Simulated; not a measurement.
Reaction (redistribution): `C[O][Al]([F])[F]` + `[SiH3][AlH][S][SiH3]` → `[F][Al]([F])[SiH3]` + `C[O][AlH][S][SiH3]`

Calculated with an electronic-structure code (gas phase, PBE0-D4/def2-TZVP geometries, no zero-point term in ΔE). CBS: MP2 limit from def2 TZ/QZ plus the TZ coupled-cluster correction, frozen cores. DFT in def2-TZVPP. One conformer a species, not always the lowest.

```tsv
level	ΔE (kcal/mol)
PBE0-D4	-2.6
B2PLYP	-3.3
```

Problem. What does CCSD(T)/CBS give? (Estimate.)

Solution. The program gave: -2.5 kcal/mol. The listed levels differ from it by -0.1, -0.8 kcal/mol.

Largest T1 diagnostic among the species: 0.014.

CCSD(T)/CBS has its own doubt, a few kJ/mol and more with outer-core shells, so smaller differences from it don't rank the levels.

Wall-clock times of runs on species here: PBE0-D4/def2-TZVP vibrational analysis (3 runs), 77 s to 2.1 min each. They ran on 2 to 4 threads of Arm Neoverse V2 (where recorded). Some shared hosts; development build.
